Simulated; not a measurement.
C$_{2}$H$_{2}$F (SMILES [CH-]=CF), charge -1, singlet, geometry from GFN2-xTB (a gas-phase anion, which may not be bound at this level); CCSD/3-21G.

This input is right and runs as meant.

Input for the program:
Input:
```yaml
crystal:
  periodic: [false, false, false]
  atoms:
    - {symbol: C, position_ang: [0.12287813, 0.40730308, -0.00331883]}
    - {symbol: C, position_ang: [1.24949282, -0.26376349, -0.03891045]}
    - {symbol: F, position_ang: [-1.12740689, -0.31305432, 0.03446280]}
    - {symbol: H, position_ang: [-0.19677651, 1.48659008, 0.00782128]}
    - {symbol: H, position_ang: [2.10921281, 0.46966118, -0.06461080]}
basis:
  gaussian:
    orbitals: 3-21G.json
total_charge: -1
magnetization: {spin_polarized: false}
correlation: {method: ccsd}
```
The basis file holds 3-21G in the JSON format of the Basis Set Exchange.

It converges to -175.54836 Eh.

Edit:
```diff
 correlation: {method: ccsd}
+scf: {max_iter: 200}
```

Task: Predict the outcome of the edited job.

Result: A plane-wave key was typed in a Gaussian-basis run. The program stops before any SCF cycle: `Error: invalid value for 'basis.gaussian': such a run doesn't read scf.max_iter; remove what it names`.

Edit:
Input:
```diff
   atoms:
-    - {symbol: C, position_ang: [0.12287813, 0.40730308, -0.00331883]}
-    - {symbol: C, position_ang: [1.24949282, -0.26376349, -0.03891045]}
-    - {symbol: F, position_ang: [-1.12740689, -0.31305432, 0.03446280]}
-    - {symbol: H, position_ang: [-0.19677651, 1.48659008, 0.00782128]}
-    - {symbol: H, position_ang: [2.10921281, 0.46966118, -0.06461080]}
+    - {symbol: C, position_ang: [0.23220601, 0.76969127, -0.00627168]}
+    - {symbol: C, position_ang: [2.36119922, -0.49844076, -0.07353009]}
+    - {symbol: F, position_ang: [-2.13049025, -0.59158693, 0.06512525]}
+    - {symbol: H, position_ang: [-0.37185371, 2.80924811, 0.01478008]}
+    - {symbol: H, position_ang: [3.98583455, 0.88753100, -0.12209672]}
 basis:
```

Task: Predict the outcome of the edited job.

Result: Coordinates in bohr were typed under position_ang. The run ends without an error, but with the wrong result: -175.04828 Eh against -175.54836 Eh for the correct input (313.8 kcal/mol). Signs: at these stretched bonds the restricted Hartree–Fock reference is a saddle point, not a minimum, the T1 diagnostic is 0.12 in place of 0.018, and the report flags a doubt, so the CCSD energy is unreliable even for the stretched geometry.

Edit:
```diff
 total_charge: -1
-magnetization: {spin_polarized: false}
+magnetization: {spin_polarized: true, initial_magnetization: 1}
 correlation: {method: ccsd}
```

Task: Predict the outcome of the edited job.

Result: initial_magnetization was given the multiplicity, not the unpaired electrons. The program stops before any SCF cycle: `Error: a molecule whose nuclei and cores have a total charge of 23 cannot have a net charge of -1 together with 1 unpaired electrons`.

Edit:
```diff
     orbitals: 3-21G.json
-total_charge: -1
-magnetization: {spin_polarized: false}
 correlation: {method: ccsd}
```

Task: What does the program do after this edit?

Result: The charge was typed as 0. The run ends without an error, but with the wrong result: -175.54404 Eh against -175.54836 Eh for the correct input (2.71 kcal/mol). Signs: <S^2> 0.75 in place of 0.00.
